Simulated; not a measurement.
The numbers below are computed, except where a source is named.
K, configuration [Ne] 3s1.5 3p6 4s1 3d0.5 (fractional occupations, a model configuration).

Code: a radial shooting solver on a logarithmic mesh with Libxc functionals. Model: scalar-relativistic Kohn-Sham, exchange-only B88, spin-polarised, spherical densities, finite nucleus; open shells are filled with parallel spins first; Fermi nuclear charge, rms radius 3.4349 fm.

Energy parts (hartree):
total: -600.87511
kinetic: 605.12076
electron-nucleus: -1428.95228
Hartree: 255.58818
exchange: -32.63177

Orbitals (lengths in bohr, moments of r in powers of bohr; <r^-3> diverges for s and p1/2; r(max) is where P^2 peaks; r(90%) holds 90 % of the orbital's charge):
orbital,occ.,eigenvalue (hartree),<r^-3>,r(90%),<r^4>,r(max)
1s up,1,-129.6443,-,0.145,0.0002012,0.05301
1s down,1,-129.6375,-,0.145,0.0002012,0.05301
2s up,1,-13.11317,-,0.605,0.05672,0.3181
2s down,1,-13.10502,-,0.604,0.05661,0.3181
2p up,3,-10.42771,155.2,0.580,0.04878,0.2624
2p down,3,-10.41964,155.2,0.579,0.04864,0.2624
3s up,1,-1.39544,-,1.89,5.478,1.070
3s down,0.5,-1.35933,-,1.89,5.496,1.071
3p up,3,-0.78064,15.15,2.19,10.08,1.141
3p down,3,-0.74604,15.10,2.18,9.899,1.144
4s up,1,-0.11340,-,6.85,938.6,3.820
3d up,0.5,-0.01593,0.2223,10.1,5458,1.846

The highest occupied level is 3d up at -0.434 eV. The electron density at the nucleus is 5205 e/bohr^3 (large components only). The spin density at the nucleus is 13.83 e/bohr^3 (1s 0.14, 2s 0.00, 3s 12.14, 4s 1.55). Spin moment in Bohr magnetons: 2.

Time and hardware: the calculation behind this needed 0.23 s on one thread (processor not recorded).
